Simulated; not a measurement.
The numbers below are computed, except where a source is named.
All-electron atom: Zr3+ in [Kr] 4d1.

Level of theory: Dirac Kohn-Sham, PBE, spin-unpolarised, spherical densities, point nucleus; open shells are shared between the two j in proportion to 2j + 1 (a radial shooting solver on a logarithmic mesh with Libxc functionals).

Energy parts (Ry):
total: -7194.77350
kinetic: 7435.49970
electron-nucleus: -17288.64825
Hartree: 2885.10834
exchange-correlation: -226.73328

Orbitals (lengths in bohr, moments of r in powers of bohr; r(max) is where P^2 peaks):
| orbital | occ. | eigenvalue (Ry) | <1/r> | r(max) | small-component weight |
|---|---|---|---|---|---|
| 1s1/2 | 2 | -1311.591 | 41.26 | 0.02414 | 2.12e-02 |
| 2s1/2 | 2 | -183.4679 | 9.341 | 0.1371 | 4.31e-03 |
| 2p1/2 | 2 | -168.1149 | 9.315 | 0.1070 | 4.31e-03 |
| 2p3/2 | 4 | -161.8046 | 8.912 | 0.1106 | 4.18e-03 |
| 3s1/2 | 2 | -31.77320 | 3.161 | 0.4083 | 1.12e-03 |
| 3p1/2 | 2 | -26.05862 | 3.056 | 0.3962 | 1.07e-03 |
| 3p3/2 | 4 | -25.05361 | 2.959 | 0.4053 | 1.03e-03 |
| 3d3/2 | 4 | -14.98272 | 2.756 | 0.3458 | 9.17e-04 |
| 3d5/2 | 6 | -14.79906 | 2.731 | 0.3485 | 9.07e-04 |
| 4s1/2 | 2 | -5.99165 | 1.129 | 1.076 | 2.39e-04 |
| 4p1/2 | 2 | -4.43996 | 1.013 | 1.157 | 1.99e-04 |
| 4p3/2 | 4 | -4.30459 | 0.9877 | 1.181 | 1.92e-04 |
| 4d3/2 | 0.4 | -2.08077 | 0.7152 | 1.491 | 1.08e-04 |
| 4d5/2 | 0.6 | -2.06702 | 0.7102 | 1.501 | 1.07e-04 |
| 5s1/2 | 0 | -1.78518 | 0.4471 | 2.695 | 5.35e-05 |
| 5p1/2 | 0 | -1.40967 | 0.3904 | 3.081 | 4.31e-05 |
| 5p3/2 | 0 | -1.38647 | 0.3842 | 3.132 | 4.22e-05 |

The highest occupied level is 4d5/2 at -28.123 eV. For comparison, the ionisation energy in NIST's Atomic Spectra Database is 34.418 eV (measured). In exact Kohn-Sham theory the highest level is minus the ionisation energy, but local and semilocal functionals leave it too shallow, through self-interaction and a potential that decays too fast; potentials with the right tail come closer.

Beside tabulated values, note that spin-unpolarised runs miss the spin-polarisation part of the exchange energy of open shells.

Time and hardware: the run behind this took 0.13 s of wall time on one thread (processor not recorded).
